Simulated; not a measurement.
Someone proposes this structure and relaxes it. H8O2Si3 (intended: SMILES O[SiH2][SiH2][SiH2]O), all coordinates scaled by 1.40.

```xyz
13

O     -4.1138     0.7383     1.4646
Si    -2.2198     1.0082     0.0113
Si     0.0207    -1.0131     0.8249
Si     2.4707    -0.6329    -1.0782
O      3.2642     1.6295    -0.9208
H     -4.5896    -0.5340     1.1867
H     -1.4935     2.9270     0.1768
H     -2.7848     0.6539    -1.9365
H     -0.6925    -2.9366     0.6577
H      0.5977    -0.6518     2.7674
H      1.8902    -1.0205    -3.0145
H      3.9721    -1.9324    -0.5347
H      3.6783     1.7646     0.3954
```
Charge 0, spin multiplicity 1.

Level of theory: PBE0/def2-TZVP, restricted as run.

After 22 energy evaluations the energy has fallen by 474.2 kcal/mol and the intended bonds are there. Against the start: Newly counted as bonds: O1–Si2 (2.40 → 1.65 Å), O1–H6 (1.39 → 0.96 Å), Si2–Si3 (3.13 → 2.35 Å), Si2–H7 (2.06 → 1.48 Å), Si2–H8 (2.06 → 1.49 Å), Si3–Si4 (3.13 → 2.35 Å), Si3–H9 (2.06 → 1.49 Å), Si3–H10 (2.06 → 1.49 Å), and likewise Si4–O5, Si4–H11, Si4–H12 and O5–H13. The end point (C1): minimum.

Final geometry:
Distances (Å): O1–Si2 1.654, O1–H6 0.958, Si2–Si3 2.349, Si2–H7 1.484, Si2–H8 1.492, Si3–Si4 2.351, Si3–H9 1.495, Si3–H10 1.493, Si4–O5 1.654, Si4–H11 1.484, Si4–H12 1.493, O5–H13 0.958; angles (°): Si2–O1–H6 117.4, O1–Si2–Si3 113.3, O1–Si2–H7 105.3, O1–Si2–H8 111.2, Si3–Si2–H7 110.3, Si3–Si2–H8 108.1, H7–Si2–H8 108.6, Si2–Si3–Si4 112.4, Si2–Si3–H9 109.5, Si2–Si3–H10 110.0, Si4–Si3–H9 108.3, Si4–Si3–H10 109.3, H9–Si3–H10 107.2, Si3–Si4–O5 112.3, Si3–Si4–H11 110.3, Si3–Si4–H12 109.1, O5–Si4–H11 105.4, O5–Si4–H12 111.2, H11–Si4–H12 108.5, Si4–O5–H13 117.6.

Bonds are judged by distance (1.2 times the sum of covalent radii, 1.32 for bridging hydrogen, 1.5 where pieces are held stiffly; atoms across a flat four-ring of two O, N, S or halogen bridges, and doubly bridged s-block atoms, are not joined).
